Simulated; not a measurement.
A nudged elastic band was laid between two geometries of CH$_{5}$BFN (9 atoms, charge 0, multiplicity 1).

The calculation used RKS PBE0-D4/def2-mTZVP.

```json
{"movable images": "7", "climbing image": "yes", "spring": "5.0 eV/Å²", "optimiser": "quadratic models (default)", "start path": "through a guess of the saddle point", "force threshold": "0.03 eV/Å", "iteration limit": "60", "end points": "relaxed"}
```

Image 0:

```xyz
9
Properties=species:S:1:pos:R:3
B -0.982 0.372 -0.930
H -1.229 0.439 -2.097
N 0.240 -0.111 -0.478
C 0.662 -0.243 0.900
H 0.920 -0.404 -1.163
F -1.910 0.772 -0.047
H 1.546 0.366 1.109
H -0.141 0.091 1.555
H 0.894 -1.282 1.150
```

Image 8:

```xyz
9
Properties=species:S:1:pos:R:3
B -1.314 0.627 -0.041
H -0.153 -0.175 -3.158
N -0.332 0.205 0.574
C 0.777 -0.273 1.293
H 0.096 -0.229 -2.458
F -2.345 1.070 -0.699
H 1.642 0.386 1.173
H 0.558 -0.340 2.363
H 1.071 -1.271 0.952
```

Problem. What changes between the two ends?

Solution. Bonds broken: B1–H2, N3–H5. Bonds formed: H2–H5. CH5BFN becomes CH3BFN + H2.

Problem. Give the energies along the band, and the barrier.

Solution. The forces met the threshold. The highest image is number 4 of 0 to 8, 83.9 kcal/mol above the first end and 32.0 kcal/mol above the last; the last end lies 51.9 kcal/mol above the first. Neighbouring images differ by up to 1.7 eV, so the band resolves the path poorly. A vibrational analysis at the climbing image gives one clearly imaginary mode, 1330i cm⁻¹: a first-order saddle point. The orbitals stay closed-shell, which can raise the energy where a bond breaks towards radicals; this wasn't checked here.

| image | path coordinate (Å) | energy (kcal/mol) | B1–H2 (Å) | N3–H5 (Å) | H2–H5 (Å) |
| --- | --- | --- | --- | --- | --- |
| 0 | 0.00 | 0.0 | 1.19 | 1.01 | 2.49 |
| 1 | 0.44 | 2.4 | 1.20 | 1.01 | 2.26 |
| 2 | 0.88 | 14.4 | 1.21 | 1.02 | 1.83 |
| 3 | 1.32 | 53.6 | 1.29 | 1.15 | 1.35 |
| 4 | 1.76 | 83.9 | 1.45 | 1.50 | 0.93 |
| 5 | 2.37 | 67.6 | 2.00 | 2.01 | 0.76 |
| 6 | 2.98 | 55.8 | 2.47 | 2.48 | 0.75 |
| 7 | 3.60 | 52.2 | 2.95 | 2.99 | 0.75 |
| 8 | 4.21 | 51.9 | 3.42 | 3.09 | 0.75 |

Problem. What is the geometry of the highest image?

Solution. 
```xyz
9
Properties=species:S:1:pos:R:3:forces:R:3
B -0.928 0.370 -0.734 0.02 -0.02 -0.01
H -0.742 0.237 -2.170 0.00 0.00 0.00
N 0.183 -0.089 -0.201 -0.01 0.01 0.02
C 0.773 -0.292 1.087 0.00 0.00 -0.02
H 0.003 -0.063 -1.694 0.00 0.00 0.00
F -2.136 0.893 -0.599 -0.01 0.01 0.00
H 1.666 0.330 1.199 0.00 0.00 0.00
H 0.092 -0.054 1.912 0.00 0.00 0.01
H 1.090 -1.332 1.201 0.00 0.00 0.00
```

The run took 3 min on 2 threads of Arm Neoverse V1, on a shared host, peak memory 0.17 GiB.
